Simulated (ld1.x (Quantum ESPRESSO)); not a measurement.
# Scattering properties, TM potential for astatine (At)

At, norm-conserving Troullier–Martins (Kleinman–Bylander form), made with ld1.x (Quantum ESPRESSO) 7.5 (PBE, scalar-relativistic). Core [Xe] 4f14 5d10, reference 6s2 6p5. Waves: 6p (bound): rc 2.30 bohr; 6d channel at 0.15 Ry: rc 1.92 bohr; 6s (bound): rc 1.60 bohr. Local part: the s channel. Core correction: a·sin(br)/r model core, default radius (core density twice the valence density).

The phase is arctan(r·u′/u) with u = r·R(r), unwrapped; energies in Ry, scanned from -3 to 5 Ry. A pole is an energy at which the radial function vanishes at the test radius. The pseudo phase is shifted by a multiple of π to meet the all-electron one at the reference energy, and phase errors are pseudo minus all-electron; the curves can meet again beyond the range given. Levels narrower than the energy grid can be missing from the lists of poles.

```csv
channel,radius (bohr),reference energy (Ry),"poles, all-electron","poles, pseudo",unbroken range about the reference energy with phases within 0.05 rad,phase error 1 Ry above the reference energy (rad)
s,2.49,-1.42,-0.33,-0.34,below 2.1,-0.002
p,2.49,-0.49,1.64,1.55,below 3.5,-0.004
d,2.49,0.15,"-2.83, 4.66",3.63,-2.4 to 1.0,-0.096
```

Note: ghost state, extra bound levels that the all-electron valence spectrum of the same l lacks: d at -71.3 eV. A true bound ghost makes a file unfit for plane-wave use.

Phases in the p channel:

```csv
E (Ry),all-electron,pseudo
-3.00,1.273,1.271
-2.52,1.225,1.223
-2.04,1.149,1.146
-1.56,1.005,1.002
-1.08,0.660,0.656
-0.60,-0.255,-0.256
-0.12,-1.044,-1.046
0.36,-1.330,-1.333
0.84,-1.459,-1.464
1.32,-1.534,-1.542
1.80,-1.587,-1.598
2.28,-1.629,-1.645
2.76,-1.667,-1.692
3.24,-1.707,-1.745
3.72,-1.752,-1.816
4.20,-1.809,-1.933
4.68,-1.893,-2.182
```

Timing: the calculation behind this needed 1.6 s (wall time) on one thread (processor not recorded).
